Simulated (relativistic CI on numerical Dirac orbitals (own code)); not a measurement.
Calculated levels, Mt³¹⁺

Computed by Dirac-Coulomb-Breit CI, orbitals from a KLI potential per configuration, model QED, unscaled Slater integrals (own radial code, finite nucleus).

Configuration list (outside the closed core [Kr] 4d10 4f14): 5s2.5p6.5d10, 5s2.5p6.5d9.5f, 5s2.5p6.5d9.6s, 5s2.5p6.5d9.5g, 5s2.5p5.5d10.5f, 5s2.5p6.5d9.6p, 5s2.5p5.5d10.5g, 5s.5p6.5d10.5f, 5s2.5p6.5d9.6d, 5s2.5p5.5d10.6s, 5s2.5p6.5d9.7s, 5s2.5p6.5d9.6f, 5s.5p6.5d10.5g, 5s2.5p5.5d10.6p, 5s2.5p6.5d9.7p, 5s2.5p6.5d9.6g, 5s2.5p6.5d9.7d, 5p6.5d10.5f2, 5p6.5d9.5f3, 5p6.5d9.5f2.6s, 5p6.5d9.5f2.5g, 5p5.5d10.5f3, 5p6.5d9.5f2.6p, 5p5.5d10.5f2.5g. Double excitations out of closed p, d and f shells are left out; levels of such configurations are missing from the list, as are those of other unlisted configurations, and high levels can miss mixing partners. These lack a partner that the ground configuration has and come out too high: 5s2.5p6.5d9.6d, 5s2.5p5.5d10.6s, 5s2.5p6.5d9.7s, 5s2.5p6.5d9.6f, 5s2.5p5.5d10.6p.

```tsv
No.	Configuration	Term	J	E (10³ cm⁻¹)	%	Next component (%)	Lifetime (s)	jj configuration (%)
1	5s2.5p6.5d10	1S	0	0.0	100			closed (100)
2	5s2.5p6.5d9.5f	3P°	0	1475.4	100			5d5/2^5 5f5/2 (100)
3	5s2.5p6.5d9.5f	3P°	1	1495.4	76	24 3D°	9.74e-08	5d5/2^5 5f5/2 (92)
4	5s2.5p6.5d9.5f	3H°	5	1520.6	56	40 1H°		5d5/2^5 5f5/2 (100)
5	5s2.5p6.5d9.5f	3D°	2	1524.2	53	23 3F°	2.05e-04	5d5/2^5 5f5/2 (95)
6	5s2.5p6.5d9.5f	3F°	3	1541.7	57	21 3D°	5.17e-03	5d5/2^5 5f5/2 (96)
7	5s2.5p6.5d9.5f	3G°	4	1545.6	49	24 1G°	1.18e-02	5d5/2^5 5f5/2 (99)
8	5s2.5p6.5d9.5f	3H°	6	1567.0	100		7.95e-04	5d5/2^5 5f7/2 (100)
9	5s2.5p6.5d9.5f	1D°	2	1575.3	52	30 3P°	9.85e-06	5d5/2^5 5f7/2 (94)
10	5s2.5p6.5d9.5f	3F°	4	1598.9	65	31 1G°	4.13e-04	5d5/2^5 5f7/2 (99)
11	5s2.5p6.5d9.5f	3G°	5	1610.7	81	18 1H°	2.74e-04	5d5/2^5 5f7/2 (100)
12	5s2.5p6.5d9.5f	3D°	3	1618.2	44	44 1F°	1.22e-04	5d5/2^5 5f7/2 (95)
13	5s2.5p6.5d9.5f	3D°	1	1662.5	71	23 3P°	2.45e-12	5d5/2^5 5f7/2 (58)
14	5s2.5p6.5d9.6s	3D	3	1709.1	100		1.66e-06	5d5/2^5 6s (100)
15	5s2.5p6.5d9.6s	1D	2	1720.3	56	44 3D	2.20e-08	5d5/2^5 6s (100)
16	5s2.5p6.5d9.5f	3H°	4	1762.0	81	15 1G°	4.45e-06	5d3/2^3 5d5/2^6 5f5/2 (99)
17	5s2.5p6.5d9.5f	3F°	2	1774.7	44	44 1D°	3.96e-06	5d3/2^3 5d5/2^6 5f5/2 (95)
18	5s2.5p6.5d9.5f	3G°	3	1808.3	71	23 1F°	3.74e-06	5d3/2^3 5d5/2^6 5f5/2 (97)
19	5s2.5p6.5d9.5f	3D°	2	1814.0	46	37 3P°	3.52e-06	5d3/2^3 5d5/2^6 5f7/2 (94)
20	5s2.5p6.5d9.5f	3H°	5	1833.0	43	42 1H°	3.81e-06	5d3/2^3 5d5/2^6 5f7/2 (100)
21	5s2.5p6.5d9.5f	3F°	3	1851.4	37	35 3D°	1.84e-06	5d3/2^3 5d5/2^6 5f7/2 (97)
22	5s2.5p6.5d9.5f	3G°	4	1855.8	47	30 1G°	3.82e-06	5d3/2^3 5d5/2^6 5f7/2 (99)
23	5s2.5p6.5d9.6s	3D	1	1958.4	100		1.90e-07	5d3/2^3 5d5/2^6 6s (100)
24	5s2.5p6.5d9.6s	3D	2	1966.3	56	44 1D	1.66e-08	5d3/2^3 5d5/2^6 6s (100)
25	5s2.5p6.5d9.5f	1P°	1	2051.8	92	5 3D°	1.01e-13	5d3/2^3 5d5/2^6 5f5/2 (64)
26	5s2.5p6.5d9.6p	3P°	2	2098.4	51	33 3D°	4.01e-11	5d5/2^5 6p1/2 (100)
27	5s2.5p6.5d9.6p	3F°	3	2106.3	45	33 1F°	3.78e-11	5d5/2^5 6p1/2 (100)
28	5s2.5p6.5d9.6p	3F°	2	2350.3	76	18 1D°	3.81e-11	5d3/2^3 5d5/2^6 6p1/2 (100)
29	5s2.5p6.5d9.6p	3D°	1	2372.2	48	31 1P°	3.71e-13	5d3/2^3 5d5/2^6 6p1/2 (98)
30	5s2.5p6.5d9.6p	3F°	4	2707.2	100		2.38e-12	5d5/2^5 6p3/2 (100)
31	5s2.5p6.5d9.6p	1D°	2	2713.1	48	39 3P°	2.54e-12	5d5/2^5 6p3/2 (99)
32	5s2.5p6.5d9.6p	1P°	1	2713.6	59	34 3P°	3.91e-13	5d5/2^5 6p3/2 (99)
33	5s2.5p6.5d9.6p	3D°	3	2728.2	72	27 1F°	2.24e-12	5d5/2^5 6p3/2 (100)
34	5s2.5p6.5d9.6p	3P°	0	2941.4	100		2.51e-12	5d3/2^3 5d5/2^6 6p3/2 (100)
35	5s2.5p6.5d9.6p	3P°	1	2960.7	47	44 3D°	1.71e-12	5d3/2^3 5d5/2^6 6p3/2 (99)
36	5s2.5p6.5d9.6p	3F°	3	2962.7	53	40 1F°	2.36e-12	5d3/2^3 5d5/2^6 6p3/2 (100)
37	5s2.5p6.5d9.6p	3D°	2	2973.9	54	22 1D°	2.30e-12	5d3/2^3 5d5/2^6 6p3/2 (100)
38	5s2.5p5.5d10.5f	3D	1	3010.1	59	41 5s2.5p6.5d9.5g 3D	6.14e-12	5p3/2^3 5f5/2 (59)
39	5s2.5p5.5d10.5f	3D	2	3049.1	42	35 5s2.5p6.5d9.5g 3D	4.42e-12	5p3/2^3 5f5/2 (46)
40	5s2.5p5.5d10.5f	3F	3	3098.5	33	20 5s2.5p6.5d9.5g 3F	2.68e-12	5p3/2^3 5f5/2 (35)
41	5s2.5p5.5d10.5f	3G	4	3107.2	46	24 1G	1.05e-12	5p3/2^3 5f5/2 (76)
42	5s2.5p5.5d10.5f	1F	3	3121.9	35	24 5s2.5p6.5d9.5g 1F	1.99e-12	5p3/2^3 5f5/2 (32)
43	5s2.5p5.5d10.5f	3G	5	3134.0	63	31 5s2.5p6.5d9.5g 3G	1.19e-12	5p3/2^3 5f7/2 (63)
44	5s2.5p6.5d9.5g	3I	7	3169.8	100		7.82e-13	5d5/2^5 5g9/2 (100)
45	5s2.5p6.5d9.5g	3F	4	3170.1	30	26 5s2.5p5.5d10.5f 1G	1.51e-12	5d5/2^5 5g9/2 (47)
```

Energies count from the lowest computed level; ° marks odd parity; lifetimes are radiative, by E1, M1, E2, M2, E3 decay to levels of this space only; some are left blank where a channel outside the calculation adds to the decay or the decay crosses a small, uncertain gap. Filled j subshells are mostly left out of the jj labels.

The mean weight of the leading LS term, summed over parents, in these 45 levels is 63 %, and that of the leading jj configuration (from the same eigenvectors) 89 %, so jj coupling describes them better and the LS labels are nominal.

At this charge energies of transitions that change n are usually good to better than 1 %, and those within a shell (Δn = 0) to a few per cent.

LS names give the leading component of a level, which can be under half, so a name can repeat, a term be missing and a line seem to break the LS rules.

Cost: the run behind this took 6.3 s on one thread of Intel Xeon Platinum 8375C (Ice Lake). The host was shared with other jobs.
